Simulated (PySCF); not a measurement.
Work out the structure from these simulated measurements.

Elements present: C, F and H. Monoisotopic mass: 140.0249 u.

- 13C NMR: chemical shifts (computed TMS as zero) by class: 166.5 (1 C), 160.8 (1 C), 138.8 (1 C), 113.8 (1 C), 29.3 (1 C) ppm [GIAO PBE0/pcSseg-1]
- UV, strongest line: among the 6 lowest singlet transitions: S3 at 6.87 eV (180 nm, f = 0.142) [TDDFT PBE0/def2-SVPD]
- NMR, other nuclei: isotropic shieldings of nuclei other than C and H, by class: 278 (1 F), 292 (1 F), 297 (1 F), 361 (1 F) ppm [GIAO PBE0/pcSseg-1]
- UV, first state: lowest singlet excitation: 6.16 eV (201 nm, f = 0.047) [TDDFT PBE0/def2-SVPD]
- Rotational structure: rotational constants A, B, C: 2.707, 0.774, 0.678 GHz [GFN2-xTB]
- Couplings: largest of the computed one-bond spin–spin couplings (means over like bonds): 19F–13C -376.4, 19F–13C -354.1, 19F–13C -333.1, 19F–13C -310.6, 13C–1H +202.1, 13C–1H +167.4, 13C–1H +139.1 (×2) Hz [B3LYP/pcJ-1, spin–dipole term left out for some pairs]
- 1H NMR: chemical shifts (computed TMS as zero) by class: 6.96 (1 H), 5.97 (1 H), 2.99 (2 H) ppm [GIAO PBE0/pcSseg-1]
- Polarisability: 63.9 au [PBE0/def2-SVPD]

Gas-phase values; electronic properties from PySCF, density fitting. Levels stand in brackets. The structure is a single GFN2-xTB conformer in the gas phase; no vibrational or solvent corrections. NMR classes are plain means over equivalent atoms (diastereotopic ones count apart unless rotation or inversion swaps them), as if these changed places fast.

Question: Which formula fits the mass and the elements?

Answer: C5H4F4 (calculated 140.0249). No other formula that holds each of these elements comes within 0.0003 u with a fitting electron parity and a possible valence count.

Question: Propose a structure and show how it fits.

Answer: Numbering: `[F:1]/[CH:2]=[CH:3]/[CH2:4][C:5]([F:6])=[C:7]([F:8])[F:9]`. Its formula, C5H4F4, gives 2 degrees of unsaturation: 0 rings and 2 π bonds in the structure found. 5 carbons fall into 5 classes; from least to most shielded: =CF2 carbon [C7] (166.5 ppm), vinylic C–F carbon [C2] (160.8 ppm), vinylic C–F carbon [C5] (138.8 ppm), alkene CH carbon [C3] (113.8 ppm), allylic carbon [C4] (29.3 ppm). Hydrogen classes from least to most shielded: 1 H on a vinylic C–F carbon, C2 (6.96 ppm), 1 H on an alkene CH carbon, C3 (5.97 ppm), 2 H on an allylic carbon, C4 (2.99 ppm). The other shieldings belong to: 278 ppm, vinyl fluorine [F9]; 292 ppm, vinyl fluorine [F1]; 297 ppm, vinyl fluorine [F8]; 361 ppm, vinyl fluorine [F6]. The couplings run between: -376.4 Hz, vinyl fluorine [F9] and =CF2 carbon [C7]; -354.1 Hz, vinyl fluorine [F8] and =CF2 carbon [C7]; -333.1 Hz, vinyl fluorine [F1] and vinylic C–F carbon [C2]; -310.6 Hz, vinyl fluorine [F6] and vinylic C–F carbon [C5]; +202.1 Hz, vinylic C–F carbon [C2] and its hydrogen; +167.4 Hz, alkene CH carbon [C3] and its hydrogen; +139.1 Hz, allylic carbon [C4] and its hydrogen (with 1 like pair). The optimised geometry has point group C1 and is an asymmetric top. Structure: `F/C=C/CC(F)=C(F)F`. Computed isomers that give other values at the same levels: `C=C(/C=C/F)C(F)(F)F` (13C chemical shifts (computed TMS as zero) by class: 166.9 (1 C), 140.9 (1 C), 131.9 (1 C), 126.0 (1 C), 115.1 (1 C) ppm); `FC1=C(C(F)(F)F)CC1` (13C chemical shifts (computed TMS as zero) by class: 162.2 (1 C), 127.6 (1 C), 114.1 (1 C), 34.0 (1 C), 19.4 (1 C) ppm); `C#CC[C@@H](F)C(F)(F)F` (13C chemical shifts (computed TMS as zero) by class: 132.3 (1 C), 92.3 (1 C), 80.8 (1 C), 79.7 (1 C), 22.6 (1 C) ppm). The assignments are read from this structure; whether some other isomer fits the data as well wasn't checked.

Shape of the structure used: `[F:1]/[CH:2]=[CH:3]/[CH2:4][C:5]([F:6])=[C:7]([F:8])[F:9]`: C2–C3–C4–C5 118°, C3–C4–C5–F6 73°.

Wall-clock times with 13 atoms in the input: PBE0/pcSseg-1 NMR shielding (4 runs), 24 to 36 s each on one thread (processor not recorded); TDDFT PBE0/def2-SVPD, 48 s on one thread (processor not recorded); B3LYP/pcJ-1 indirect spin-spin coupling, 4 min on one thread of Intel Xeon at 2.5 GHz. This isn't a like-for-like benchmark. Some hosts were shared, so the times are rough.
